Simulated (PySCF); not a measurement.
C$_{2}$H$_{9}$BS, charge +1, doublet, geometry from GFN2-xTB (a state made from the parent by changing its charge; the spin is typed, not shown lowest); PySCF with M062X/STO-3G.

Here is a job for PySCF.
```python
from pyscf import gto, scf, dft

mol = gto.Mole()
mol.atom = '''
    B     1.53569750    0.50339608    0.90170953
    H     2.26947808   -0.31264101    0.46345974
    H     1.51094577    1.65675489    0.64509008
    H     1.78075704    0.49130582    2.06693631
    C    -0.03545359   -1.43389707   -0.83959053
    S    -0.19296500   -0.11555288    0.39172388
    C    -1.04395379    1.16018410   -0.57121011
    H     0.50158706   -1.07170031   -1.71234854
    H    -1.02889360   -1.76764552   -1.12752643
    H     0.50488526   -2.26047565   -0.38660315
    H    -0.46821260    1.40913193   -1.45880108
    H    -1.16034198    2.03968365    0.05592959
    H    -2.02480825    0.78972950   -0.85746241
'''
mol.basis = 'sto-3g'
mol.charge = 1
mol.spin = 1
mol.verbose = 4
mol.build()

mf = dft.UKS(mol)
mf.xc = 'm062x'
mf.grids.atom_grid = (150, 974)
mf.kernel()
mf.analyze()
```

What the program printed (banner, timings and long lists left out):

```
PySCF version 2.14.0

[INPUT] verbose = 4
[INPUT] num. atoms = 13
[INPUT] num. electrons = 41
[INPUT] charge = 1
[INPUT] spin (= nelec alpha-beta = 2S) = 1
[INPUT] symmetry False subgroup None
[INPUT] Mole.unit = angstrom
[INPUT] Symbol           X                Y                Z      unit          X                Y                Z       unit  Magmom
[...]
nuclear repulsion = 173.616167653854
number of shells = 23
number of NR pGTOs = 99
number of NR cGTOs = 33
basis = sto-3g
ecp = {}

******** <class 'pyscf.dft.uks.UKS'> ********
method = UKS
initial guess = minao
damping factor = 0
level_shift factor = 0
DIIS = <class 'pyscf.scf.diis.CDIIS'>
diis_start_cycle = 1
diis_space = 8
diis_damp = 0
SCF conv_tol = 1e-09
SCF conv_tol_grad = None
SCF max_cycles = 50
direct_scf = True
direct_scf_tol = 1e-13
number electrons alpha = 21  beta = 20
XC library pyscf.dft.libxc version 7.1.2
    S. Lehtola, C. Steigemann, M. J. T. Oliveira, and M. A. L. Marques,  SoftwareX 7, 1–5 (2018)
XC functionals = m062x
    Y. Zhao and D. G. Truhlar,  Theor. Chem. Acc. 120, 215 (2008)
    Y. Zhao and D. G. Truhlar,  Theor. Chem. Acc. 120, 215 (2008)
radial grids:
    Treutler-Ahlrichs [JCP 102, 346 (1995); DOI:10.1063/1.469408] (M4) radial grids

becke partition: Becke, JCP 88, 2547 (1988); DOI:10.1063/1.454033
pruning grids: <function nwchem_prune>
grids dens level: 3
symmetrized grids: False
atomic radii adjust function: <function treutler_atomic_radii_adjust>
User specified grid scheme (150, 974)
small_rho_cutoff = 0
Set gradient conv threshold to 3.16228e-05
tot grids = 1056984
init E= -499.041253109182

cycle= 1 E= -498.653029714082  delta_E= 0.388  |g|= 0.223  |ddm|= 2.82
cycle= 2 E= -498.683370388327  delta_E= -0.0303  |g|= 0.177  |ddm|= 0.803
cycle= 3 E= -498.711224185622  delta_E= -0.0279  |g|= 0.0173  |ddm|= 0.331
cycle= 4 E= -498.711765527065  delta_E= -0.000541  |g|= 0.0104  |ddm|= 0.0571
cycle= 5 E= -498.711915480876  delta_E= -0.00015  |g|= 0.00436  |ddm|= 0.0242
cycle= 6 E= -498.71196074138  delta_E= -4.53e-05  |g|= 0.00228  |ddm|= 0.0178
cycle= 7 E= -498.71197220028  delta_E= -1.15e-05  |g|= 0.000788  |ddm|= 0.00996
cycle= 8 E= -498.711973752088  delta_E= -1.55e-06  |g|= 0.000188  |ddm|= 0.00396
cycle= 9 E= -498.71197392094  delta_E= -1.69e-07  |g|= 4.82e-05  |ddm|= 0.00131
cycle= 10 E= -498.711973932663  delta_E= -1.17e-08  |g|= 1.24e-05  |ddm|= 0.000369
cycle= 11 E= -498.711973933239  delta_E= -5.76e-10  |g|= 3.71e-06  |ddm|= 6.97e-05
Extra cycle  E= -498.711973933263  delta_E= -2.4e-11  |g|= 1.74e-06  |ddm|= 1.15e-05
converged SCF energy = -498.711973933263  <S^2> = 0.75237989  2S+1 = 2.0023785
**** SCF Summaries ****
Total Energy =                        -498.711973933263153
Nuclear Repulsion Energy =             173.616167653854433
One-electron Energy =                -1019.358723749287151
Two-electron Energy =                  347.030582162169594
Two-electron Coulomb Energy =          390.635604361203775
DFT Exchange-Correlation Energy =      -43.605022199034181
**** MO energy ****
                             alpha | beta                alpha | beta
[...]
To work with the spin densities directly, `use mulliken_meta_spin()` only printing them here.

 ** Mulliken spin pop alpha/beta on meta-lowdin orthogonal AOs **
 ** Mulliken Spin Density (per AO)  **
spin_pop of  0 B 1s       -0.00001
spin_pop of  0 B 2s       -0.01121
spin_pop of  0 B 2px       0.06214
spin_pop of  0 B 2py       0.00488
spin_pop of  0 B 2pz       0.18591
spin_pop of  1 H 1s        0.10088
spin_pop of  2 H 1s        0.10323
spin_pop of  3 H 1s        0.19078
spin_pop of  4 C 1s        0.00000
spin_pop of  4 C 2s       -0.00069
spin_pop of  4 C 2px       0.00077
spin_pop of  4 C 2py      -0.00529
spin_pop of  4 C 2pz       0.00181
spin_pop of  5 S 1s        0.00000
spin_pop of  5 S 2s        0.00001
spin_pop of  5 S 3s        0.01248
spin_pop of  5 S 2px       0.00008
spin_pop of  5 S 2py       0.00002
spin_pop of  5 S 2pz       0.00004
spin_pop of  5 S 3px       0.18590
spin_pop of  5 S 3py       0.04883
spin_pop of  5 S 3pz       0.09798
spin_pop of  6 C 1s        0.00000
spin_pop of  6 C 2s       -0.00073
spin_pop of  6 C 2px      -0.00424
spin_pop of  6 C 2py      -0.00032
spin_pop of  6 C 2pz       0.00153
spin_pop of  7 H 1s        0.01094
spin_pop of  8 H 1s        0.00158
spin_pop of  9 H 1s        0.00008
spin_pop of  10 H 1s        0.01087
spin_pop of  11 H 1s        0.00009
spin_pop of  12 H 1s        0.00165
 ** Mulliken Spin Density (per atom)  **
spin density of  0 B =      0.24171
spin density of  1 H =      0.10088
spin density of  2 H =      0.10323
spin density of  3 H =      0.19078
spin density of  4 C =     -0.00340
spin density of  5 S =      0.34535
spin density of  6 C =     -0.00376
spin density of  7 H =      0.01094
spin density of  8 H =      0.00158
spin density of  9 H =      0.00008
spin density of  10 H =      0.01087
spin density of  11 H =      0.00009
spin density of  12 H =      0.00165
 ** Mulliken pop alpha/beta on meta-lowdin orthogonal AOs **
 ** Mulliken pop       alpha | beta **
[...]
In total            21.00000 | 20.00000
 ** Mulliken atomic charges   ( Nelec_alpha | Nelec_beta ) **
charge of  0B =     -0.17647  (     2.70909      2.46738 )
charge of  1H =      0.05129  (     0.52479      0.42391 )
charge of  2H =      0.05228  (     0.52548      0.42224 )
charge of  3H =      0.10929  (     0.54075      0.34997 )
charge of  4C =     -0.16961  (     3.08310      3.08650 )
charge of  5S =      0.67652  (     7.83441      7.48906 )
charge of  6C =     -0.16980  (     3.08302      3.08678 )
charge of  7H =      0.10289  (     0.45402      0.44308 )
charge of  8H =      0.10341  (     0.44908      0.44751 )
charge of  9H =      0.10703  (     0.44653      0.44644 )
charge of  10H =      0.10282  (     0.45403      0.44316 )
charge of  11H =      0.10695  (     0.44657      0.44648 )
charge of  12H =      0.10340  (     0.44912      0.44747 )

WARN: System has nonzero charge 1; the dipole moment is origin-dependent.
Location of origin: [0. 0. 0.]

Dipole moment(X, Y, Z, Debye): -0.75177, -0.21629, -0.66536
```
